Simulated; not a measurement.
Values are calculated unless marked as measured or tabulated.
All-electron atom: Bh XII in [Rn] 5f10. Level of theory: scalar-relativistic Kohn-Sham, SCAN, spin-polarised, spherical densities, finite nucleus; open shells are filled with parallel spins first (spin-orbit coupling, left out, can overturn this in heavy ions); meta-GGA in the generalised Kohn-Sham scheme; Fermi nuclear charge, rms radius 5.97 fm (estimated from 0.836 A^(1/3) + 0.57 fm) (a radial shooting solver on a logarithmic mesh with Libxc functionals).

Unscreened Slater integrals over Kohn-Sham orbitals (eV). They are taken over the spin-up orbitals.

integral    value
F0(6p,6p)  20.838
F2(6p,6p)  11.590
F0(6p,5f)  24.054
F2(6p,5f)  10.137
G2(6p,5f)  4.8301
G4(6p,5f)  3.9275
F0(6p,6s)  22.377
G1(6p,6s)  13.798
F0(5f,5f)  32.253
F2(5f,5f)  16.599
F4(5f,5f)  11.125
F6(5f,5f)  8.2900
F0(5f,6s)  27.198
G3(5f,6s)  7.1070
F0(6s,6s)  24.586

Derived for the open shells (J is the average intra-shell exchange parameter used in DFT+U). 5f: F4/F2 = 0.670, F6/F2 = 0.499, J = (286 F2 + 195 F4 + 250 F6)/6435 = 1.397 eV.

Time and hardware: the calculation behind this took 0.34 s (wall time) on one thread (processor not recorded).
